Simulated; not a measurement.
Values are calculated unless marked as measured or tabulated.
The tin ion Sn+, 49 electrons, occupied as [Kr] 4d10 5s2 5p1.

Code: a radial shooting solver on a logarithmic mesh with Libxc functionals. Model: scalar-relativistic Kohn-Sham, r2SCAN, spin-unpolarised, spherical densities, finite nucleus; meta-GGA in the generalised Kohn-Sham scheme; Fermi nuclear charge, rms radius 4.6156 fm.

Energy parts (hartree):
part                        energy
total                  -6177.62830
kinetic                 6449.93732
electron-nucleus      -14923.69198
Hartree                 2461.24659
exchange-correlation    -165.12022

Orbitals (lengths in bohr, moments of r in powers of bohr; r(max) is where P^2 peaks):
| orbital | occ. | eigenvalue (hartree) | r(max) | <1/r> | <r> | <r^2> |
|---|---|---|---|---|---|---|
| 1s | 2 | -1068.496 | 0.01878 | 53.08 | 0.02906 | 0.001143 |
| 2s | 2 | -162.1287 | 0.1060 | 12.13 | 0.1255 | 0.01856 |
| 2p | 6 | -145.4637 | 0.08496 | 11.65 | 0.1096 | 0.01467 |
| 3s | 2 | -31.75780 | 0.3071 | 4.316 | 0.3386 | 0.1311 |
| 3p | 6 | -26.27218 | 0.3007 | 4.102 | 0.3372 | 0.1320 |
| 3d | 10 | -17.84434 | 0.2515 | 3.864 | 0.3146 | 0.1175 |
| 4s | 2 | -5.35001 | 0.7467 | 1.686 | 0.8206 | 0.7615 |
| 4p | 6 | -3.68671 | 0.7891 | 1.532 | 0.8872 | 0.8989 |
| 4d | 10 | -1.27216 | 0.8860 | 1.219 | 1.095 | 1.424 |
| 5s | 2 | -0.66588 | 1.997 | 0.5536 | 2.324 | 6.120 |
| 5p | 1 | -0.37590 | 2.417 | 0.4415 | 2.869 | 9.398 |

The highest occupied level is 5p at -10.229 eV. The density falls to 0.001 e/bohr^3 at r = 4.22 bohr. The electron density at the nucleus is 1.967e+05 e/bohr^3 (large components only).

Run time: the run behind this took 0.15 s on one thread (processor not recorded).
